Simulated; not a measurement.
Exchange energies: the exact (Fock) value of the Kohn-Sham orbitals and density-functional approximations, as 100 (|E| - |E exact|)/|E exact|, negative where the magnitude is too small. Species: Os3+ [Xe] 4f14 5d5; Ba2+ [Xe]; Ru3+ [Kr] 4d5; Zn+ [Ar] 3d10 4s1. All-electron calculation, non-relativistic Kohn-Sham, PBE, spin-polarised, spherical densities, point nucleus. Program: a radial shooting solver on a logarithmic mesh with Libxc functionals. Every spin shell is full or empty, so the densities are truly spherical. Functionals are evaluated on that one density, not self-consistently.

| functional | Os3+ | Ba2+ | Ru3+ | Zn+ |
|---|---|---|---|---|
| exact (hartree) | -316.204 | -188.849 | -128.350 | -69.3147 |
| LDA | -3.84 | -4.66 | -5.18 | -5.68 |
| PBE | -0.28 | -0.43 | -0.47 | -0.10 |
| PW91 | +0.11 | -0.02 | -0.05 | +0.34 |
| PW86 | -0.30 | -0.25 | -0.16 | +0.48 |
| WC | -0.58 | -0.83 | -0.95 | -0.74 |
| AM05 | -3.63 | -4.36 | -4.79 | -5.14 |
| B86b | +0.07 | -0.03 | -0.03 | +0.41 |
| MS2 | -0.61 | -0.62 | -0.56 | -0.08 |

Run times: 4 timed runs behind this took 0.26 to 0.44 s of wall time each, on one thread (processor not recorded).
